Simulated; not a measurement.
One change: `[CH3][Al]([Cl])[O][SiH3]` becomes `C[S][Al]([CH3])[Cl]`.

PBE0-D4/def2-TZVP geometries, multiplicity 1. Each molecule was computed in one conformer, which needn't be the lowest.

```
                                          property  `[CH3][Al]([Cl])[O][SiH3]`
             HOMO energy (ωB97M-V/def2-TZVPP) / eV                      -10.96
size of the dipole moment (ωB97M-V/def2-TZVPP) / D                        1.64
                 HOMO energy (PBE/def2-TZVPP) / eV                       -7.29
               HOMO energy (B3LYP/def2-TZVPP) / eV                       -8.48
           HOMO–LUMO gap (ωB97M-V/def2-TZVPP) / eV                       12.01
                HOMO energy (PBE0/def2-TZVPP) / eV                       -8.70
```

Q: Give the same properties after the change, and the shifts. (An estimate is asked.)

A: Computed: 
```tsv
property	`C[S][Al]([CH3])[Cl]`	shift
HOMO energy (ωB97M-V/def2-TZVPP) / eV	-9.39	1.57
size of the dipole moment (ωB97M-V/def2-TZVPP) / D	0.31	-1.33
HOMO energy (PBE/def2-TZVPP) / eV	-6.05	1.24
HOMO energy (B3LYP/def2-TZVPP) / eV	-6.98	1.50
HOMO–LUMO gap (ωB97M-V/def2-TZVPP) / eV	10.48	-1.53
HOMO energy (PBE0/def2-TZVPP) / eV	-7.22	1.48
```

With PBE0 the HOMO rises by 1.48 eV and the LUMO falls by 0.07 eV, so the gap narrows by about 1.55 eV. PBE moves the HOMO by 1.24 eV and ωB97M-V by 1.57 eV. Dipoles are sizes alone; their direction can turn.

B3LYP here is the variant with VWN-RPA as its local correlation; programs differ in this.

Positive LUMOs are unbound, so they and the gaps depend on the basis.

Wall-clock times of runs on species here (11 atoms): PBE0-D4/def2-TZVPP single point (2 runs), 2.5 to 4.2 s each; B97M-V/def2-TZVPP single point (2 runs), 4.8 to 9 s each; wB97M-V/def2-TZVPP single point (2 runs), 7.5 to 13 s each; PBE0-D4/def2-TZVP relaxation (2 runs), 31 s to 2.9 min each; PBE0-D4/def2-TZVP vibrational analysis (2 runs), 1.8 to 3.7 min each. They ran on 4 threads (processor not recorded). The program was a development build.
